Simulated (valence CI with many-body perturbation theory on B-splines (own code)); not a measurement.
## E1 line list for Cn79+

Method: configuration interaction combined with many-body perturbation theory (CI+MBPT): five valence electrons over a frozen Dirac-Fock core [Ar] 3d10, a basis of 11 s, 11 p, 10 d, 8 f, 5 g, 2 h functions for each j, with the one-electron correlation potential Σ1 (screened to all orders), the two-electron term Σ2, the three-electron term Σ3, Breit, model QED; selected single and double excitations, second order for the rest, scaled by the run's own slope (own B-spline code, finite nucleus).

The last digits are not significant, and no measured levels were compared; by estimate large intervals hold to a few tenths of a per cent, small ones and those within an open d or f shell to about a per cent. Among the levels kept, up to 2300 cm⁻¹ of a level comes from second order outside the variational space, and about a tenth of that is noise between levels of different J, which matters for small intervals. The start configuration was taken from a lighter ion of the sequence.

Lines 1 to 50 of 574 in falling wavelength, among levels below 173.46 Ry, chosen from the strongest by gf and those to the six lowest levels. Wavelengths and rates use the calculated energies. Electric multipoles are in the length gauge, E1 and E2 with the static RPA response of the core. Weak lines are less certain than strong ones. Lines between different terms over intervals too small for the method are left out, as are lines whose strength nearly cancels. Where a level lies close to another of its J and parity, the split of strength between their lines is uncertain. The highest levels of a list are the least certain.

Levels are named by their leading jj configuration (3d3/2^4 stands for four electrons in 3d with j = 3/2), which in mixed levels can hold well under half, so a name can repeat and another be missing. Letters in brackets count levels of one name in rising energy.

| λ vac (Å) | Upper | Lower | A (s⁻¹) | S (a.u.) with core polarisation | S without |
| --- | --- | --- | --- | --- | --- |
| 118.4 | (4s^2 4p1/2^2 5p1/2) J=1/2 | (4s^2 4p1/2^2 5s) J=1/2 | 4.67e+10 | 7.66e-02 | 7.77e-02 |
| 70.21 | (4s 4p1/2^2 4d3/2^2) J=5/2 | (4s^2 4p1/2 4d3/2^2) J=3/2 | 2.72e+10 | 2.78e-02 | 2.92e-02 |
| 69.28 | (4s 4p1/2^2 4d3/2 4f7/2) J=9/2 [a] | (4s^2 4p1/2 4d3/2 4f7/2) J=7/2 [b] | 1.66e+10 | 2.73e-02 | 2.86e-02 |
| 68.64 | (4s 4p1/2^2 4d3/2 4f5/2) J=9/2 | (4s^2 4p1/2 4d3/2 4f5/2) J=7/2 [b] | 3.11e+10 | 4.96e-02 | 5.20e-02 |
| 66.70 | (4s 4p1/2^2 4p3/2 4d3/2) J=7/2 | (4s^2 4p1/2 4p3/2 4d3/2) J=5/2 [b] | 2.87e+10 | 3.36e-02 | 3.53e-02 |
| 66.30 | (4s 4p1/2^2 4d3/2 4f5/2) J=7/2 [b] | (4s^2 4p1/2 4d3/2 4f5/2) J=5/2 [b] | 3.65e+10 | 4.20e-02 | 4.40e-02 |
| 66.29 | (4s 4p1/2^2 4d3/2 4f7/2) J=11/2 | (4s^2 4p1/2 4d3/2 4f7/2) J=9/2 [b] | 4.46e+10 | 7.69e-02 | 8.05e-02 |
| 66.05 | (4s 4p1/2^2 4d3/2 4f7/2) J=5/2 [b] | (4s^2 4p1/2 4d3/2 4f7/2) J=5/2 [b] | 2.26e+10 | 1.93e-02 | 2.03e-02 |
| 65.59 | (4s 4p1/2^2 4d3/2 4d5/2) J=9/2 | (4s^2 4p1/2 4p3/2 4f5/2) J=7/2 [b] | 3.13e+10 | 4.36e-02 | 4.58e-02 |
| 65.46 | (4s 4p1/2^2 4d3/2 4f7/2) J=7/2 [b] | (4s^2 4p1/2 4d3/2 4f7/2) J=7/2 [b] | 2.31e+10 | 2.55e-02 | 2.68e-02 |
| 65.17 | (4s 4p1/2^2 4d3/2 4f7/2) J=9/2 [b] | (4s^2 4p1/2 4d3/2 4f7/2) J=9/2 [b] | 1.68e+10 | 2.29e-02 | 2.40e-02 |
| 64.29 | (4s 4p1/2^2 4d3/2 4f7/2) J=3/2 | (4s^2 4p1/2 4d3/2 4f7/2) J=5/2 [b] | 4.54e+10 | 2.38e-02 | 2.50e-02 |
| 63.95 | (4s 4p1/2^2 4d3/2 4f5/2) J=3/2 [b] | (4s^2 4p1/2 4d3/2 4f5/2) J=3/2 [b] | 3.40e+10 | 1.76e-02 | 1.84e-02 |
| 63.34 | (4s 4p1/2^2 4p3/2 4f5/2) J=9/2 | (4s^2 4p1/2 4d3/2 4d5/2) J=7/2 [b] | 4.20e+10 | 5.27e-02 | 5.52e-02 |
| 62.64 | (4s 4p1/2^2 4d3/2^2) J=1/2 | (4s^2 4p1/2 4d3/2^2) J=1/2 | 8.03e+10 | 1.95e-02 | 2.04e-02 |
| 62.23 | (4s 4p1/2^2 4d3/2 4d5/2) J=7/2 [b] | (4s^2 4p1/2 4p3/2 4f5/2) J=7/2 [b] | 1.79e+10 | 1.70e-02 | 1.79e-02 |
| 62.16 | (4s 4p1/2^2 4p3/2 4d5/2) J=9/2 | (4s^2 4p1/2 4p3/2 4d5/2) J=9/2 | 3.10e+10 | 3.67e-02 | 3.86e-02 |
| 62.08 | (4s 4p1/2^2 4p3/2 4d5/2) J=7/2 [a] | (4s^2 4p1/2 4p3/2 4d5/2) J=7/2 [b] | 1.86e+10 | 1.76e-02 | 1.85e-02 |
| 61.49 | (4s 4p1/2^2 4p3/2 4f7/2) J=11/2 | (4s^2 4p1/2 4p3/2 4f7/2) J=11/2 | 3.47e+10 | 4.78e-02 | 5.01e-02 |
| 60.99 | (4s 4p1/2^2 4d3/2 4f5/2) J=5/2 [a] | (4s^2 4p1/2 4d3/2 4f5/2) J=3/2 [a] | 3.81e+10 | 2.56e-02 | 2.68e-02 |
| 60.95 | (4s 4p1/2^2 4p3/2 4d5/2) J=7/2 [a] | (4s^2 4p1/2 4p3/2 4d5/2) J=5/2 [b] | 2.58e+10 | 2.31e-02 | 2.42e-02 |
| 60.92 | (4s 4p1/2^2 4d5/2^2) J=9/2 | (4s^2 4p1/2 4d5/2^2) J=9/2 | 3.64e+10 | 4.06e-02 | 4.27e-02 |
| 60.67 | (4s 4p1/2^2 4p3/2^2) J=5/2 | (4s^2 4p1/2 4p3/2^2) J=5/2 | 3.51e+10 | 2.32e-02 | 2.44e-02 |
| 60.41 | (4s 4p1/2^2 4p3/2 4f7/2) J=9/2 [a] | (4s^2 4p1/2 4p3/2 4f7/2) J=9/2 [b] | 2.84e+10 | 3.09e-02 | 3.24e-02 |
| 59.98 | (4s 4p1/2^2 4d5/2^2) J=9/2 | (4s^2 4p1/2 4d5/2^2) J=7/2 | 5.83e+10 | 6.20e-02 | 6.51e-02 |
| 59.97 | (4s 4p1/2^2 4p3/2 4f7/2) J=9/2 [a] | (4s^2 4p1/2 4p3/2 4f7/2) J=7/2 [b] | 2.76e+10 | 2.94e-02 | 3.08e-02 |
| 59.53 | (4s 4p1/2^2 4d3/2^2) J=3/2 | (4s^2 4p1/2 4d3/2^2) J=5/2 | 7.13e+10 | 2.97e-02 | 3.12e-02 |
| 59.43 | (4s 4p1/2^2 4d3/2 4f7/2) J=7/2 [a] | (4s^2 4p1/2 4d3/2 4f7/2) J=5/2 [a] | 2.57e+10 | 2.13e-02 | 2.23e-02 |
| 59.35 | (4s 4p1/2^2 4d5/2^2) J=5/2 | (4s^2 4p1/2 4d5/2^2) J=5/2 | 4.75e+10 | 2.94e-02 | 3.09e-02 |
| 59.34 | (4s 4p1/2^2 4p3/2 4f7/2) J=11/2 | (4s^2 4p1/2 4p3/2 4f7/2) J=9/2 [a] | 6.62e+10 | 8.19e-02 | 8.58e-02 |
| 59.29 | (4s 4p1/2^2 4d3/2 4d5/2) J=7/2 [a] | (4s^2 4p1/2 4d3/2 4d5/2) J=5/2 [a] | 2.33e+10 | 1.92e-02 | 2.01e-02 |
| 59.22 | (4s 4p1/2^2 4d3/2 4f5/2) J=3/2 [a] | (4s^2 4p1/2 4d3/2 4f5/2) J=5/2 [a] | 7.64e+10 | 3.13e-02 | 3.28e-02 |
| 59.22 | (4s 4p1/2^2 4d3/2 4f5/2) J=3/2 [b] | (4s^2 4p1/2 4d3/2 4f5/2) J=1/2 | 5.26e+10 | 2.16e-02 | 2.26e-02 |
| 59.15 | (4s 4p1/2^2 4p3/2 4d5/2) J=9/2 | (4s^2 4p1/2 4p3/2 4d5/2) J=7/2 [a] | 5.49e+10 | 5.61e-02 | 5.89e-02 |
| 59.07 | (4s 4p1/2^2 4p3/2 4f5/2) J=9/2 | (4s^2 4p1/2 4p3/2 4f5/2) J=9/2 | 4.16e+10 | 4.23e-02 | 4.44e-02 |
| 58.93 | (4s 4p1/2^2 4d3/2 4f7/2) J=5/2 [a] | (4s^2 4p1/2 4d3/2 4f7/2) J=3/2 | 4.25e+10 | 2.57e-02 | 2.69e-02 |
| 58.92 | (4s 4p1/2^2 4p3/2 4f7/2) J=7/2 [a] | (4s^2 4p1/2 4p3/2 4f7/2) J=5/2 [a] | 5.07e+10 | 4.09e-02 | 4.29e-02 |
| 58.89 | (4s 4p1/2^2 4p3/2 4d5/2) J=5/2 [a] | (4s^2 4p1/2 4p3/2 4d5/2) J=5/2 [a] | 4.33e+10 | 2.62e-02 | 2.75e-02 |
| 58.81 | (4s 4p1/2^2 4d5/2^2) J=5/2 | (4s^2 4p1/2 4d5/2^2) J=3/2 | 5.51e+10 | 3.32e-02 | 3.48e-02 |
| 58.59 | (4s 4p1/2^2 4p3/2 4f7/2) J=7/2 [a] | (4s^2 4p1/2 4p3/2 4f7/2) J=7/2 [a] | 3.01e+10 | 2.39e-02 | 2.51e-02 |
| 58.49 | (4s 4p1/2^2 4p3/2 4f7/2) J=9/2 [a] | (4s^2 4p1/2 4p3/2 4f7/2) J=7/2 [a] | 3.49e+10 | 3.44e-02 | 3.61e-02 |
| 58.45 | (4s 4p1/2^2 4d3/2 4d5/2) J=5/2 [a] | (4s^2 4p1/2 4d3/2 4d5/2) J=5/2 [a] | 3.67e+10 | 2.17e-02 | 2.28e-02 |
| 58.39 | (4s 4p1/2 4p3/2^3) J=5/2 | (4s^2 4p3/2^3) J=3/2 | 5.65e+10 | 3.33e-02 | 3.50e-02 |
| 58.39 | (4s 4p1/2^2 4d3/2 4d5/2) J=7/2 [a] | (4s^2 4p1/2 4d3/2 4d5/2) J=7/2 [a] | 4.27e+10 | 3.36e-02 | 3.52e-02 |
| 58.38 | (4s 4p1/2^2 4p3/2 4f5/2) J=5/2 [a] | (4s^2 4p1/2 4p3/2 4f5/2) J=5/2 [a] | 2.94e+10 | 1.73e-02 | 1.82e-02 |
| 58.38 | (4s 4p1/2^2 4p3/2 4f5/2) J=7/2 [a] | (4s^2 4p1/2 4p3/2 4f5/2) J=5/2 [a] | 2.58e+10 | 2.03e-02 | 2.12e-02 |
| 58.37 | (4s 4p1/2^2 4p3/2 4f5/2) J=5/2 [a] | (4s^2 4p1/2 4p3/2 4f5/2) J=7/2 [a] | 3.83e+10 | 2.25e-02 | 2.36e-02 |
| 58.37 | (4s 4p1/2^2 4p3/2 4f5/2) J=7/2 [a] | (4s^2 4p1/2 4p3/2 4f5/2) J=7/2 [a] | 4.10e+10 | 3.22e-02 | 3.37e-02 |
| 58.34 | (4s 4p1/2^2 4p3/2 4d3/2) J=5/2 [a] | (4s^2 4p1/2 4p3/2 4d3/2) J=5/2 [a] | 4.39e+10 | 2.58e-02 | 2.71e-02 |
| 58.33 | (4s 4p1/2^2 4p3/2 4f7/2) J=3/2 | (4s^2 4p1/2 4p3/2 4f7/2) J=5/2 [b] | 7.75e+10 | 3.04e-02 | 3.18e-02 |

A run of the calculation behind this needed 4.4 min of wall time on one thread of Arm Neoverse V2. The host was shared with other jobs, which can slow a run.
